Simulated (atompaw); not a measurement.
# Pseudopotential generation for americium: PAW (atompaw), LDA (PW92), scalar-relativistic.

```
Element                 : americium
Generator               : atompaw 4.2.0.5
Type                    : PAW
Functional              : LDA (PW92)
Relativity              : scalar-relativistic
Frozen core             : [Rn]
Valence charge          : 9
Reference configuration : 5f6 6d0 7s0 7p0 (charge +3)
Partial waves           : 7s (bound, empty): rc 2.55 bohr; 7s channel at 0.05 Ry: rc 3.00 bohr; 7p (bound, empty): rc 3.00 bohr; 7p channel at -0.6 Ry: rc 3.00 bohr; 6d (bound, empty): rc 3.00 bohr; 6d channel at -0.5 Ry: rc 3.00 bohr; 5f (bound): rc 1.00 bohr; 5f channel at -1.8 Ry: rc 3.00 bohr
Local potential         : troulliermartins scheme with l = 4 at 1 Ry, radius 2.50 bohr
Core correction         : smooth core density matched at 2.55 bohr
Augmentation charge     : besselshape compensation charge, radius 2.50 bohr; PAW radius 3.00 bohr; waves and projectors: custom polynom2 7 10 vanderbiltortho
```

Is a potential produced?

No. atompaw 4.2.0.5 stopped with "atompaw: The overlap operator has at least one negative eigenvalue!": the overlap operator built from these waves and projectors is not positive definite.

The atompaw run behind this lasted 6.8 s of wall time on one thread (processor not recorded).
